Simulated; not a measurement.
All-electron atom: Ir3+ in [Xe] 4f14 5d6.

All-electron calculation, scalar-relativistic Kohn-Sham, PBE, spin-unpolarised, spherical densities, finite nucleus; Fermi nuclear charge, rms radius 5.4032 fm. Program: a radial shooting solver on a logarithmic mesh with Libxc functionals.

Energy parts (hartree):
part                       energy
total                 -17821.9756
kinetic                19805.0997
electron-nucleus      -44130.4273
Hartree                 6848.4196
exchange-correlation    -345.0676

Orbitals (lengths in bohr, moments of r in powers of bohr; r(90%) holds 90 % of the orbital's charge):
orbital  occ.  eigenvalue (hartree)  r(90%)       <r^4>
1s          2             -2797.814  0.0318   4.812e-07
2s          2             -490.4329   0.114  0.00007125
2p          6             -426.3417   0.108  0.00005701
3s          2             -115.6069   0.279    0.002592
3p          6             -96.85596   0.286    0.002822
3d         10             -76.18245   0.269    0.002173
4s          2             -25.58112   0.607     0.05918
4p          6             -19.42888   0.654     0.07898
4d         10             -11.86291   0.715      0.1119
5s          2              -4.75919    1.40       1.657
4f         14              -3.45366   0.868      0.2619
5p          6              -3.16236    1.63       3.069
5d          6              -1.35553    2.34       12.79
6s          0              -1.15423    3.42       59.05
6p          0              -0.83144    4.17       129.4

The highest occupied level is 5d at -36.886 eV. Summed over all electrons, <r^2> = 37.34 bohr^2, which gives a Langevin (diamagnetic) susceptibility term of -29.6 x 10^-6 cm^3/mol. The density falls to 0.001 e/bohr^3 at r = 3.37 bohr.

Timing: the calculation behind this took 0.21 s of wall time on one thread (processor not recorded).
